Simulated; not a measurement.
Total energies of C33H36, a nanocrystal cut from hexagonal diamond from the program at PBE0-D4/def2-SVP, gas phase (1 Eh = 27.2114 eV = 2625.5 kJ/mol). The reference geometry is relaxed at PBE-D4/def2-SVP.

```xyz
69

C    -1.527    1.302   -2.357
C    -0.712    2.198   -1.413
C    -3.004    2.013   -0.270
C    -1.599    2.630   -0.189
C     1.433    0.984   -2.118
C     0.554    1.440   -0.919
C     1.367    2.337    0.058
C    -0.926    2.154    1.105
C     0.469    2.768    1.275
C     2.602    1.578    0.565
C     1.062    2.285    2.608
C    -1.978    0.056   -1.582
C    -2.866    0.484   -0.356
C     0.168   -1.201   -2.292
C     1.558   -0.541   -2.151
C    -0.742   -0.747   -1.090
C     0.086    0.174   -0.137
C    -2.215   -0.021    0.938
C    -0.815    0.613    1.094
C     2.207   -1.064   -0.850
C     1.335   -0.608    0.380
C     2.133    0.331    1.327
C    -0.152    0.117    2.398
C     1.234    0.759    2.546
C     0.326   -2.726   -2.351
C    -1.200   -1.984   -0.272
C    -2.088   -1.549    0.943
C     0.945   -3.208   -1.032
C     2.346   -2.591   -0.922
C     0.056   -2.762    0.182
C     0.826   -1.848    1.162
C    -1.477   -1.999    2.276
C    -0.063   -1.414    2.376
H    -2.400    1.850   -2.762
H    -0.932    1.019   -3.245
H    -0.367    3.102   -1.961
H    -3.573    2.417   -1.131
H    -3.583    2.284    0.638
H    -1.677    3.738   -0.161
H     1.005    1.343   -3.077
H     2.443    1.439   -2.059
H     1.689    3.240   -0.506
H    -1.559    2.449    1.972
H     0.370    3.875    1.288
H     3.267    1.300   -0.274
H     3.221    2.226    1.216
H     2.023    2.791    2.829
H     0.375    2.549    3.439
H    -2.564   -0.610   -2.252
H    -3.872    0.022   -0.450
H    -0.290   -0.858   -3.243
H     2.190   -0.845   -3.015
H    -2.838    0.295    1.805
H     3.221   -0.623   -0.759
H     3.015   -0.237    1.696
H    -0.791    0.432    3.254
H     1.694    0.394    3.489
H     0.985   -3.000   -3.203
H    -0.648   -3.218   -2.545
H    -1.813   -2.628   -0.934
H    -3.102   -1.987    0.829
H     1.023   -4.315   -1.038
H     2.954   -2.868   -1.809
H     2.892   -2.982   -0.040
H    -0.265   -3.675    0.722
H     1.708   -2.392    1.557
H    -2.098   -1.629    3.119
H    -1.462   -3.104    2.360
H     0.417   -1.752    3.319
```

```
                state   geometry  energy (Eh)
     charge 0 singlet  reference  -1277.07253
     charge 1 doublet  reference  -1276.79097
    charge -1 doublet  reference  -1276.99835
free C atom (triplet)          –    -37.76066
free H atom (doublet)          –     -0.50029
```

Single mean-field runs in def2-SVP are fitted with def2-universal-jkfit.

Q: Work out the vertical ionisation energy to the doublet.

A: E(charge 1 doublet) − E(charge 0 singlet) = -1276.79097 − (-1277.07253) = 0.28156 Eh = 7.66 eV. For comparison, −ε of the highest occupied level is 6.36 eV at this level, 1.30 eV less.

Q: Work out the vertical electron affinity, to the doublet.

A: E(charge 0 singlet) − E(charge -1 doublet) = -1277.07253 − (-1276.99835) = -0.07418 Eh = -2.02 eV; negative, so the extra electron isn't bound. The basis lacks diffuse functions, which makes affinities too small.

Q: Give the fundamental gap IE − EA, the Mulliken electronegativity (IE + EA)/2 and the hardness (IE − EA)/2.

A: From the values in Eh: IE − EA = 0.28156 − (-0.07418) = 0.35574 Eh = 9.68 eV; (IE + EA)/2 = 2.82 eV; (IE − EA)/2 = 4.84 eV. The HOMO–LUMO gap of the same run is 7.46 eV, 2.22 eV smaller than the fundamental gap.

Q: What is the binding energy per atom against free atoms?

A: Atoms: 33 × (-37.76066) + 36 × (-0.50029) = -1264.11222 Eh. Binding: -1264.11222 − (-1277.07253) = 12.96031 Eh = 352.67 eV, or 5.11 eV for each of 69 atoms (no zero-point energy, no counterpoise term).

At PBE0-D4/def2-SVP the highest occupied level of the charge -1 doublet lies above zero (up to 3.14 eV). By energy differences it is unbound by 2.02 eV (vertical, to the charge 0 singlet, at PBE0-D4/def2-SVP) and held by the finite basis.

Cost: 3 timed runs behind this (PBE0-D4/def2-SVP single point; inputs of 69 atoms) needed 4.7 to 30 s of wall time each, on one NVIDIA H100 GPU, with 2 threads of AMD EPYC 7R13. Launch command: `dft run in.yaml --threads 2 --pin off --events-out ev --progress --plain --max-ram 20480MiB --backend cuda --devices 0, --max-vram 18GiB`. The hosts and some GPUs were shared with other jobs. The program was a development build.
